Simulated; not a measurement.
Steps of a relaxation of CH10BNSi2 (`BN([SiH3])[SiH2]C`) with RKS PBE-D4/def2-SVP.

```sh
$ dft run in.yaml --threads 2 --pin off --events-out ev --progress --plain --max-ram 22528MiB --backend cpu
```

```yaml
crystal:
  periodic: [false, false, false]
  atoms:
    - {symbol: B, position_ang: [0.987600, 1.397000, 0.178200]}
    - {symbol: N, position_ang: [0.272700, 0.206600, 0.770100]}
    - {symbol: Si, position_ang: [1.544700, -0.907300, 1.278300]}
    - {symbol: Si, position_ang: [-0.590800, -0.600800, -0.521500]}
    - {symbol: C, position_ang: [-2.144500, 0.419000, -1.003400]}
    - {symbol: H, position_ang: [1.670700, 1.366100, -0.761400]}
    - {symbol: H, position_ang: [0.736900, 2.510900, 0.621700]}
    - {symbol: H, position_ang: [2.464600, -1.255000, 0.138900]}
    - {symbol: H, position_ang: [2.407200, -0.242400, 2.363800]}
    - {symbol: H, position_ang: [0.984000, -2.125700, 1.885300]}
    - {symbol: H, position_ang: [0.167300, -0.831500, -1.683500]}
    - {symbol: H, position_ang: [-1.126000, -1.903300, -0.007400]}
    - {symbol: H, position_ang: [-2.823000, 0.625500, -0.103400]}
    - {symbol: H, position_ang: [-1.830900, 1.412100, -1.374500]}
    - {symbol: H, position_ang: [-2.742200, -0.122000, -1.751900]}
basis:
  gaussian: {orbitals: def2-SVP}
hamiltonian: {xc: pbe, dispersion: d4}
relax: {f_tol: 0.03, max_steps: 200}
```

Positions (Å) and forces (eV/Å) along the path, 9 of 19 steps:

```xyz
15
step=1 energy=-19101.4807 eV
B     0.988    1.397    0.178   -2.093   -0.050    1.766
N     0.273    0.207    0.770    1.411    1.327   -0.576
Si    1.545   -0.907    1.278    1.143    0.325    0.908
Si   -0.591   -0.601   -0.521   -3.099    0.244    0.811
C    -2.144    0.419   -1.003    0.042    0.181    1.335
H     1.671    1.366   -0.761    1.021   -0.413   -1.194
H     0.737    2.511    0.622    0.102   -0.154    0.184
H     2.465   -1.255    0.139    0.042   -0.117   -0.065
H     2.407   -0.242    2.364   -0.271   -0.129   -0.391
H     0.984   -2.126    1.885   -0.340   -0.429    0.097
H     0.167   -0.832   -1.683    1.290   -0.324   -1.686
H    -1.126   -1.903   -0.007    0.214   -0.209    0.144
H    -2.823    0.625   -0.103    0.711   -0.329   -0.732
H    -1.831    1.412   -1.375   -0.094    0.086   -0.296
H    -2.742   -0.122   -1.752   -0.080   -0.009   -0.305
15
step=2 energy=-19101.8332 eV
B     0.897    1.429    0.156    0.158   -0.472    1.354
N     0.307    0.182    0.709    0.406    0.822   -0.547
Si    1.598   -0.892    1.299    0.307    0.112    0.117
Si   -0.669   -0.633   -0.531   -0.969    0.086    0.205
C    -2.158    0.449   -1.015    0.070   -0.111    0.635
H     1.735    1.374   -0.723   -0.063    0.035   -0.440
H     0.729    2.503    0.737   -0.239   -0.179   -0.270
H     2.517   -1.302    0.173    0.045   -0.028    0.039
H     2.432   -0.186    2.346   -0.153   -0.045   -0.115
H     0.977   -2.120    1.881   -0.113   -0.063    0.075
H     0.126   -0.891   -1.740    0.420   -0.159   -0.617
H    -1.096   -1.965    0.039   -0.015    0.118    0.003
H    -2.785    0.653   -0.110    0.161   -0.057   -0.284
H    -1.846    1.429   -1.434    0.021   -0.069   -0.057
H    -2.784   -0.080   -1.758   -0.036    0.010   -0.097
15
step=4 energy=-19102.0006 eV
B     0.992    1.457    0.137   -0.007    0.197    0.025
N     0.451    0.163    0.510    0.059   -0.096   -0.125
Si    1.607   -0.918    1.315   -0.060    0.029    0.041
Si   -0.665   -0.644   -0.626    0.062    0.026    0.013
C    -2.172    0.436   -0.955    0.062   -0.029   -0.030
H     1.765    1.608   -0.812   -0.117   -0.107   -0.011
H     0.694    2.460    0.776    0.031   -0.059    0.051
H     2.670   -1.417    0.364    0.000   -0.035    0.066
H     2.288   -0.175    2.431   -0.006    0.013   -0.011
H     0.825   -2.080    1.862    0.061    0.010   -0.005
H     0.039   -0.965   -1.926   -0.065    0.013   -0.016
H    -1.050   -1.938    0.040   -0.010    0.022   -0.030
H    -2.726    0.635   -0.017    0.003    0.017    0.012
H    -1.885    1.408   -1.408   -0.011   -0.021    0.008
H    -2.853   -0.081   -1.663   -0.001    0.020    0.010
15
step=10 energy=-19102.7968 eV
B     1.036    1.446    0.010    0.231   -0.047    0.041
N     0.657    0.079    0.205    0.076    0.315    0.023
Si    1.480   -0.873    1.472   -0.019    0.044   -0.034
Si   -0.560   -0.674   -0.879    0.009    0.056    0.019
C    -2.109    0.393   -0.877    0.003   -0.008   -0.033
H     0.910    1.974   -1.106   -0.265   -0.068    0.415
H     1.545    2.078    0.954   -0.038   -0.261   -0.454
H     2.670   -1.557    0.853    0.001   -0.034    0.050
H     1.952    0.047    2.558   -0.020    0.011    0.025
H     0.564   -1.933    2.014   -0.028    0.020    0.029
H    -0.023   -0.856   -2.272    0.034    0.024   -0.003
H    -0.849   -2.026   -0.281    0.006   -0.017   -0.059
H    -2.480    0.532    0.158    0.006   -0.014    0.005
H    -1.897    1.394   -1.305    0.010   -0.014   -0.005
H    -2.917   -0.075   -1.475   -0.007   -0.006   -0.021
15
step=12 energy=-19102.9355 eV
B     1.116    1.436   -0.042   -0.033    0.040   -0.173
N     0.694    0.100    0.193    0.077    0.063    0.109
Si    1.426   -0.849    1.519   -0.046   -0.001   -0.066
Si   -0.518   -0.627   -0.915   -0.017    0.033   -0.060
C    -2.130    0.337   -0.832    0.016   -0.033   -0.014
H     0.730    2.024   -1.052   -0.021   -0.066    0.180
H     1.867    2.003    0.740   -0.009   -0.071   -0.053
H     2.554   -1.683    0.976    0.017   -0.015    0.037
H     1.937    0.083    2.576    0.002   -0.003   -0.006
H     0.393   -1.781    2.089   -0.005    0.018    0.034
H     0.032   -0.650   -2.315   -0.002    0.014    0.008
H    -0.732   -2.048   -0.461    0.030    0.008    0.004
H    -2.511    0.368    0.209   -0.003    0.000   -0.007
H    -1.981    1.377   -1.183    0.000    0.003    0.007
H    -2.899   -0.141   -1.473   -0.007    0.012    0.000
15
step=13 energy=-19102.9405 eV
B     1.102    1.443   -0.053    0.101   -0.019    0.175
N     0.703    0.105    0.206   -0.104   -0.004   -0.213
Si    1.406   -0.866    1.527    0.070    0.157    0.090
Si   -0.490   -0.605   -0.940   -0.013   -0.236    0.034
C    -2.127    0.304   -0.837   -0.052    0.177    0.063
H     0.631    2.030   -1.014   -0.028    0.017   -0.042
H     1.904    2.008    0.676   -0.035   -0.032   -0.041
H     2.477   -1.793    1.021   -0.045   -0.033   -0.053
H     2.012    0.085    2.514    0.011   -0.013    0.039
H     0.334   -1.685    2.191   -0.021    0.001   -0.032
H     0.064   -0.579   -2.337    0.022    0.020    0.017
H    -0.653   -2.042   -0.509    0.013    0.005   -0.046
H    -2.502    0.292    0.207   -0.004    0.007   -0.005
H    -1.962    1.362   -1.128   -0.060    0.023    0.017
H    -2.921   -0.111   -1.494    0.144   -0.070   -0.003
15
step=14 energy=-19102.9542 eV
B     1.124    1.462   -0.059   -0.017   -0.081    0.038
N     0.705    0.128    0.183    0.122    0.105   -0.033
Si    1.371   -0.833    1.524    0.021   -0.088    0.039
Si   -0.471   -0.607   -0.955    0.013    0.000    0.004
C    -2.118    0.278   -0.805   -0.073   -0.023    0.016
H     0.672    2.061   -1.022   -0.012    0.034   -0.035
H     1.922    2.000    0.688    0.018    0.037    0.007
H     2.333   -1.866    1.002   -0.004   -0.009   -0.001
H     2.078    0.070    2.489   -0.011    0.028   -0.008
H     0.246   -1.557    2.212   -0.003    0.004    0.032
H     0.065   -0.533   -2.357    0.003    0.009    0.006
H    -0.572   -2.055   -0.552   -0.046   -0.015   -0.024
H    -2.498    0.224    0.236    0.008   -0.009   -0.026
H    -2.000    1.346   -1.075    0.005    0.017   -0.004
H    -2.877   -0.168   -1.479   -0.024   -0.011   -0.011
15
step=15 energy=-19102.9582 eV
B     1.142    1.466   -0.061    0.013   -0.002   -0.054
N     0.728    0.130    0.171    0.019    0.005    0.029
Si    1.365   -0.830    1.531    0.001   -0.106    0.051
Si   -0.460   -0.595   -0.962    0.003   -0.002   -0.078
C    -2.126    0.257   -0.796   -0.020    0.028    0.047
H     0.684    2.071   -1.022    0.017   -0.005    0.036
H     1.950    2.004    0.680   -0.032    0.009   -0.005
H     2.278   -1.920    1.020   -0.054    0.073    0.048
H     2.105    0.079    2.469   -0.002   -0.031   -0.037
H     0.214   -1.488    2.252    0.063    0.032   -0.029
H     0.069   -0.484   -2.365   -0.012    0.004    0.020
H    -0.562   -2.057   -0.605    0.005    0.034    0.016
H    -2.511    0.169    0.242    0.013   -0.002   -0.052
H    -2.028    1.335   -1.040   -0.008   -0.039    0.007
H    -2.870   -0.191   -1.485   -0.007    0.001    0.002
15
step=19 energy=-19102.9618 eV
B     1.159    1.474   -0.066    0.006    0.010   -0.005
N     0.744    0.138    0.161   -0.005   -0.009   -0.001
Si    1.340   -0.825    1.538    0.005   -0.005    0.006
Si   -0.439   -0.577   -0.986   -0.003    0.004   -0.005
C    -2.126    0.227   -0.782    0.006   -0.008   -0.004
H     0.719    2.075   -1.037   -0.001    0.001    0.001
H     1.940    2.023    0.693   -0.001   -0.003    0.000
H     2.150   -1.994    1.044   -0.006    0.008    0.007
H     2.181    0.054    2.415   -0.004   -0.008   -0.003
H     0.170   -1.367    2.316    0.009    0.004   -0.002
H     0.076   -0.416   -2.388   -0.001    0.002    0.001
H    -0.509   -2.047   -0.658    0.000    0.003    0.001
H    -2.501    0.091    0.253   -0.002    0.000    0.004
H    -2.063    1.313   -0.992    0.001    0.002    0.000
H    -2.862   -0.221   -1.481   -0.003   -0.001   -0.001
```

Hardware: 2 threads of an AMD EPYC 7R13 on a shared host. Wall time 43 s, peak host memory 0.23 GiB.
